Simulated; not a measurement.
An input meant for HfCp*Cl3 (C10H15Cl3Hf) (charge 0, triplet).

```yaml
crystal:
  periodic: [false, false, false]
  atoms:
    - {symbol: Hf, position_ang: [0.002988, -0.010685, -1.861848]}
    - {symbol: C, position_ang: [-1.530966, -2.242248, 0.469535]}
    - {symbol: C, position_ang: [-0.690099, -1.008490, 0.329042]}
    - {symbol: C, position_ang: [0.747336, -0.964350, 0.319242]}
    - {symbol: C, position_ang: [1.663994, -2.152798, 0.344913]}
    - {symbol: C, position_ang: [1.151710, 0.415967, 0.326276]}
    - {symbol: C, position_ang: [2.558978, 0.920900, 0.447144]}
    - {symbol: C, position_ang: [-0.036231, 1.225309, 0.319854]}
    - {symbol: C, position_ang: [-0.081923, 2.722640, 0.403338]}
    - {symbol: C, position_ang: [-1.173718, 0.345222, 0.318452]}
    - {symbol: C, position_ang: [-2.613127, 0.766427, 0.370666]}
    - {symbol: H, position_ang: [-1.693324, -2.471599, 1.544916]}
    - {symbol: H, position_ang: [-1.052196, -3.125086, 0.005622]}
    - {symbol: H, position_ang: [-2.525618, -2.123261, -0.000686]}
    - {symbol: H, position_ang: [2.635023, -1.931291, -0.139313]}
    - {symbol: H, position_ang: [1.220065, -3.024694, -0.175443]}
    - {symbol: H, position_ang: [1.876333, -2.466757, 1.390484]}
    - {symbol: H, position_ang: [2.681623, 1.921264, -0.011520]}
    - {symbol: H, position_ang: [2.843457, 1.009168, 1.518351]}
    - {symbol: H, position_ang: [3.285205, 0.243467, -0.040761]}
    - {symbol: H, position_ang: [0.812992, 3.189881, -0.052980]}
    - {symbol: H, position_ang: [-0.119424, 3.050508, 1.465427]}
    - {symbol: H, position_ang: [-0.971417, 3.136807, -0.109072]}
    - {symbol: H, position_ang: [-2.780203, 1.725007, -0.157353]}
    - {symbol: H, position_ang: [-2.944102, 0.900036, 1.423837]}
    - {symbol: H, position_ang: [-3.280312, 0.010286, -0.088298]}
    - {symbol: Cl, position_ang: [2.195533, 0.049916, -2.785154]}
    - {symbol: Cl, position_ang: [-1.176160, 1.841968, -2.782740]}
    - {symbol: Cl, position_ang: [-1.006419, -1.953522, -2.791888]}
basis:
  gaussian: {orbitals: def2-mTZVP, fitting: {mean_field: cc-pVTZ-jkfit}}
magnetization: {spin_polarized: true, initial_magnetization: 2}
hamiltonian: {xc: {name: wB97M-V}, dispersion: d4}
scf: {omitted_lower_state_checks: [starts]}
output: {forces: true}
```

```sh
$ dft run in.yaml --threads 4 --pin off --events-out ev --progress --plain --max-ram 6963MiB
```

**Question.** Predict how the program answers.

**Answer.** The program refused the input. The program holds no damping parameters for this pairing of functional and dispersion term, so they'd have to be typed.
```
Error: invalid value for `hamiltonian.dispersion`: no damping is tabulated for this functional; type it, or the functional that lends it
```

Cost: the run behind this (29 atoms in its input) lasted 0.05 s of wall time on 4 threads of Arm Neoverse V1. The host was shared, so the time is rough. The program was a development build.
